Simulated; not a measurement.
The numbers below are computed, except where a source is named.
The americium ion Am+, 94 electrons, occupied as [Rn] 5f7 7s1.

Level of theory: scalar-relativistic Kohn-Sham, Slater X-alpha with alpha = 0.832, spin-unpolarised, spherical densities, finite nucleus; Fermi nuclear charge, rms radius 5.9048 fm (a radial shooting solver on a logarithmic mesh with Libxc functionals).

Energy parts (eV):
part                   energy
total              -828858.09
kinetic             986802.61
electron-nucleus  -2106862.17
Hartree             307402.13
exchange            -16200.66

Orbitals (lengths in bohr, moments of r in powers of bohr; <r^-3> diverges for s and p1/2; r(90%) holds 90 % of the orbital's charge):
| orbital | occ. | eigenvalue (eV) | r(90%) | <r> | <r^-3> | <r^4> |
|---|---|---|---|---|---|---|
| 1s | 2 | -125587.9 | 0.0242 | 0.01301 | - | 1.647e-07 |
| 2s | 2 | -23824.20 | 0.0853 | 0.05455 | - | 0.00002214 |
| 2p | 6 | -19597.90 | 0.0839 | 0.05124 | 54720 | 0.00002076 |
| 3s | 2 | -6094.397 | 0.207 | 0.1407 | - | 0.0007774 |
| 3p | 6 | -4928.657 | 0.218 | 0.1456 | 13460 | 0.0009473 |
| 3d | 10 | -3962.930 | 0.205 | 0.1326 | 1454 | 0.0007328 |
| 4s | 2 | -1590.949 | 0.434 | 0.3034 | - | 0.01539 |
| 4p | 6 | -1209.647 | 0.473 | 0.3278 | 3613 | 0.02163 |
| 4d | 10 | -841.9871 | 0.501 | 0.3391 | 358.4 | 0.02677 |
| 4f | 14 | -458.3269 | 0.511 | 0.3317 | 81.57 | 0.02891 |
| 5s | 2 | -363.8497 | 0.879 | 0.6234 | - | 0.2638 |
| 5p | 6 | -243.2909 | 0.999 | 0.7028 | 894.4 | 0.4378 |
| 5d | 10 | -120.7777 | 1.19 | 0.8183 | 73.23 | 0.8724 |
| 5f | 7 | -10.5863 | 2.10 | 1.292 | 7.703 | 10.28 |
| 6s | 2 | -58.7057 | 1.96 | 1.375 | - | 6.448 |
| 6p | 6 | -30.3770 | 2.49 | 1.720 | 137.7 | 16.82 |
| 7s | 1 | -9.2776 | 5.23 | 3.625 | - | 322.2 |

The highest occupied level is 7s at -9.278 eV. Summed over all electrons, <r^2> = 69.83 bohr^2, which gives a Langevin (diamagnetic) susceptibility term of -55.3 x 10^-6 cm^3/mol. The density falls to 0.001 e/bohr^3 at r = 4.45 bohr. For comparison, the ionisation energy in NIST's Atomic Spectra Database is 11.7 eV (semi-empirical). In exact Kohn-Sham theory the highest level is minus the ionisation energy, but local and semilocal functionals leave it too shallow, through self-interaction and a potential that decays too fast; potentials with the right tail come closer. The electron density at the nucleus is 8.739e+06 e/bohr^3 (large components only).

Beside tabulated values, note that spin-unpolarised runs miss the spin-polarisation part of the exchange energy of open shells, and scalar-relativistic runs lack spin-orbit coupling.

Cost: the run behind this took 0.21 s of wall time on one thread (processor not recorded).
